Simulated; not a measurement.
Reactions of C₂H₄InN, SMILES `[CH3][InH][C]#N`.

Isolated molecules relaxed with PBE0-D4/def2-TZVP; ΔE leaves out vibrations. CCSD(T)/CBS is the MP2 limit (def2-TZVPP, def2-QZVPP) plus CCSD(T) − MP2 in def2-TZVPP, frozen cores. This one scheme is used for every species. Triplets are unrestricted, without spin–orbit coupling. def2 core potentials past Kr. For In outer-core shells are correlated without core-valence functions, which leaves a few kJ/mol of doubt a bond. Each species was taken in one conformer, which may not be the lowest.

Q: Order these by ΔE at CCSD(T)/CBS, lowest first. (Estimate.)
A. `[CH3][InH][C]#N` + `C[O][AlH][CH2]F` → `C[O][InH][C]#N` + `[CH3][AlH][CH2]F`
B. `[CH3][InH][C]#N` + `[SiH3]OP` → `[CH3][InH][PH2]` + `N#CO[SiH3]`
C. `[CH3][InH][C]#N` → `[CH2]` (triplet) + `N#[C][InH2]`
D. `[CH3][InH][C]#N` + HCl → `[CH3][InH][Cl]` + `C#N`
E. `[CH3][InH][C]#N` + ethanol → `CCOC#N` + `[CH3][InH2]`
F. `[CH3][InH][C]#N` + ethanol → `CC[O][InH][CH3]` + `C#N`

A: D (-19.7 kcal/mol), F (+2.4 kcal/mol), B (+17.0 kcal/mol), A (+22.8 kcal/mol), E (+31.7 kcal/mol), C (+112.2 kcal/mol).

Largest T1 diagnostic: 0.017, for `C[O][InH][C]#N`.

Wall-clock times of runs on species here: PBE0-D4/def2-TZVP vibrational analysis (15 runs), 1.5 s to 2.3 min each. They ran on 2 to 4 threads of various AMD EPYC and Arm Neoverse processors (where recorded), plus one NVIDIA H100 GPU for one of the runs. Some shared hosts and GPUs; development build.
